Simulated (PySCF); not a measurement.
Species: H16O8Y (charge +3), charge 3, multiplicity 1, gas phase. Level: TPSSh-D3(BJ)/def2-TZVP // PBE-D3(BJ)/def2-SVP (PySCF). The multiplicity was assumed; other spin states weren't computed. def2 core potentials replace the inner electrons of Y. The geometry has S8 symmetry (within 0.05 Å) and had no frequency check at the DFT level, so a distortion to lower symmetry isn't ruled out. 1 Ha = 27.2114 eV.

Relaxed geometry of the parent:
```xyz
25

Y     -0.0002    -0.0001    -0.0002
O      2.0056    -0.0274     1.3128
H      2.1978    -0.6123     2.0774
H      2.8094     0.5262     1.2075
O      0.0006     2.0031     1.3163
H     -0.5523     2.8066     1.2055
H      0.5736     2.1932     2.0904
O     -2.0348     0.0034     1.2681
H     -2.8359    -0.5481     1.1351
H     -2.2440     0.5744     2.0388
O     -0.0296    -2.0275     1.2784
H      0.5259    -2.8288     1.1648
H     -0.6198    -2.2323     2.0358
O      1.4519     1.4303    -1.2627
H      1.6252     2.3880    -1.1348
H      2.0117     1.1701    -2.0260
O     -1.4007     1.4483    -1.2985
H     -2.3607     1.6239    -1.1925
H     -1.1219     2.0068    -2.0562
O     -1.4230    -1.4063    -1.3218
H     -1.9654    -1.1317    -2.0927
H     -1.5992    -2.3662    -1.2158
O      1.4299    -1.4240    -1.2934
H      2.3872    -1.6015    -1.1687
H      1.1687    -1.9682    -2.0675
```

| state (all at the geometry of the parent) | total energy (Ha) |
|---|---|
| parent, N electrons | -649.30514 |
| N − 1 electrons | -648.48070 |
| N + 1 electrons | -649.68048 |

The lowest singlet excitation (Tamm–Dancoff, same level and geometry) is 7.74 eV; the HOMO lies at -20.38 eV against the vacuum level. Excitations are Tamm–Dancoff values on a coarser integration grid. The basis has no diffuse functions, so Rydberg states are missing or too high.

Q: Work out the vertical ionisation energy, the vertical electron affinity and the fundamental gap. How much is the lowest singlet exciton bound, and how far is −ε(HOMO) from the ionisation energy?

A: IE = E(N − 1) − E(N) = 0.82444 Ha = 22.43 eV. EA = E(N) − E(N + 1) = 0.37534 Ha = 10.21 eV. Both are measured against an electron at rest far away. Fundamental gap IE − EA = 12.22 eV. Exciton binding = fundamental gap − S1 = 12.22 − 7.74 = 4.48 eV for the lone molecule; screening in a film lowers it. IE − (−ε(HOMO)) = 22.43 − 20.38 = 2.05 eV, which is zero for the exact functional.
